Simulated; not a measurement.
The numbers below are computed, except where a source is named.
Te4+, 48 electrons, occupied as [Kr] 4d10 5s2.

Level of theory: scalar-relativistic Kohn-Sham, RPBE, spin-polarised, spherical densities, finite nucleus; Fermi nuclear charge, rms radius 4.7423 fm (a radial shooting solver on a logarithmic mesh with Libxc functionals).

Energy parts (eV):
total: -184800.160
kinetic: 193620.427
electron-nucleus: -444935.475
Hartree: 71266.923
exchange-correlation: -4752.035

Orbitals (lengths in bohr, moments of r in powers of bohr; <r^-3> diverges for s and p1/2; r(max) is where P^2 peaks):
| orbital | occ. | eigenvalue (eV) | <1/r> | r(max) | <r^-3> |
|---|---|---|---|---|---|
| 1s | 2 | -31672.86 | 55.57 | 0.01793 | - |
| 2s | 2 | -4894.217 | 12.72 | 0.1013 | - |
| 2p | 6 | -4397.680 | 12.18 | 0.08123 | 5394 |
| 3s | 2 | -1008.958 | 4.546 | 0.2926 | - |
| 3p | 6 | -847.5477 | 4.324 | 0.2862 | 1021 |
| 3d | 10 | -603.6685 | 4.089 | 0.2379 | 140.6 |
| 4s | 2 | -207.6573 | 1.822 | 0.7010 | - |
| 4p | 6 | -157.6155 | 1.665 | 0.7379 | 194.2 |
| 4d | 10 | -84.5448 | 1.380 | 0.8095 | 19.85 |
| 4f | 0 | -20.6796 | 0.5644 | 1.911 | 0.5961 |
| 5s | 2 | -53.0151 | 0.6981 | 1.698 | - |
| 5p | 0 | -41.2753 | 0.6021 | 1.928 | 27.38 |
| 5d | 0 | -26.0766 | 0.4492 | 2.587 | 2.275 |
| 6s | 0 | -23.5210 | 0.3545 | 3.625 | - |

The highest occupied level is 5s at -53.015 eV. The electron density at the nucleus is 2.352e+05 e/bohr^3 (large components only). The density falls to 0.001 e/bohr^3 at r = 3.25 bohr. For comparison, the ionisation energy in NIST's Atomic Spectra Database is 59 eV (measured). In exact Kohn-Sham theory the highest level is minus the ionisation energy, but local and semilocal functionals leave it too shallow, through self-interaction and a potential that decays too fast; potentials with the right tail come closer. Summed over all electrons, <r^2> = 26.60 bohr^2, which gives a Langevin (diamagnetic) susceptibility term of -21.1 x 10^-6 cm^3/mol.

The run behind this took 0.27 s of wall time on one thread (processor not recorded).
